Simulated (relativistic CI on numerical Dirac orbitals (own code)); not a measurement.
**Level scheme of Pa23+**

These numbers are calculated, not measured: Dirac-Coulomb-Breit CI, orbitals from a KLI potential per configuration, model QED (radiative potential, 1s self-energy scaled to tabulated hydrogen-like ionisation energies), unscaled Slater integrals (own radial code, finite nucleus).

CI space (outside the closed core [Kr] 4d10 4f14): 5s²5p⁶, 5s²5p⁵5d, 5s5p⁶5d, 5s²5p⁵5f, 5s5p⁶5f, 5s²5p⁵5g, 5s²5p⁵6s, 5s5p⁶5g, 5s²5p⁵6p, 5p⁶5d², 5p⁵5d³, 5p⁵5d²5f, 5p⁵5d²5g, 5p⁵5d²6s. Double excitations out of closed p, d and f shells are left out; levels of such configurations are missing from the list, as are those of other unlisted configurations, and high levels can miss mixing partners. These lack a partner that the ground configuration has and come out too high: 5s²5p⁵6p.

```csv
No.,Configuration,Term,J,E (cm⁻¹),%,Next component (%),Landé g
1,5s²5p⁶,¹S,0,0,100,,
2,5s²5p⁵5d,³P°,0,750788,100,,
3,5s²5p⁵5d,³P°,1,772329,75,25 ³D°,1.248
4,5s²5p⁵5d,³F°,3,787426,58,34 ¹F°,1.074
5,5s²5p⁵5d,³D°,2,793869,54,19 ³F°,1.091
6,5s²5p⁵5d,³F°,4,852416,100,,1.248
7,5s²5p⁵5d,¹D°,2,865195,48,42 ³P°,1.193
8,5s²5p⁵5d,³D°,3,891350,68,31 ¹F°,1.227
9,5s²5p⁵5d,¹P°,1,974584,43,41 ³D°,0.876
10,5s²5p⁵5d,³F°,2,1260575,72,23 ¹D°,0.771
11,5s²5p⁵5d,³P°,2,1348261,43,39 ³D°,1.270
12,5s²5p⁵5d,³F°,3,1358794,41,36 ¹F°,1.110
13,5s²5p⁵5d,¹P°,1,1361900,57,34 ³D°,0.870
14,5s5p⁶5d,³D,1,1767605,50,50 5s²5p⁵5f ³D,0.498
15,5s5p⁶5d,³D,2,1794698,47,41 5s²5p⁵5f ³D,1.122
16,5s²5p⁵5f,³D,3,1845578,38,31 5s5p⁶5d ³D,1.246
17,5s²5p⁵6s,³P°,2,1854373,100,,1.499
18,5s²5p⁵5f,³G,4,1862666,58,37 ¹G,1.041
19,5s²5p⁵6s,¹P°,1,1864600,65,35 ³P°,1.170
20,5s²5p⁵5f,³G,5,1868615,100,,1.199
21,5s²5p⁵5f,¹F,3,1878857,45,27 ³G,0.956
22,5s²5p⁵5f,³F,4,1899445,68,29 ¹G,1.170
23,5s²5p⁵5f,³F,2,1903498,29,23 5s5p⁶5d ³D,0.974
24,5s²5p⁵5f,³D,1,1913961,50,50 5s5p⁶5d ³D,0.498
25,5s²5p⁵5f,¹D,2,1919364,50,21 ³F,0.946
26,5s5p⁶5d,³D,3,1953696,66,12 5s²5p⁵5f ³F,1.264
27,5s5p⁶5d,¹D,2,1973899,54,29 ³D,1.063
28,5s²5p⁵6p,³P,1,2090300,48,36 ³S,1.549
29,5s²5p⁵6p,³D,2,2094834,51,34 ¹D,1.160
30,5s²5p⁵6p,³D,3,2282354,100,,1.332
```

Energies count from the lowest computed level; ° marks odd parity.

The mean weight of the leading LS term, summed over parents, in these 30 levels is 63 %, and that of the leading jj configuration (from the same eigenvectors) 87 %, so jj coupling describes them better and the LS labels are nominal.

At this charge energies of transitions that change n are usually good to better than 1 %, and those within a shell (Δn = 0) to a few per cent.

LS names give the leading component of a level, which can be under half, so a name can repeat, a term be missing and a line seem to break the LS rules.

The calculation behind this took 2.3 s of wall time on one thread of Arm Neoverse N1. The host was shared, so the time is rough.
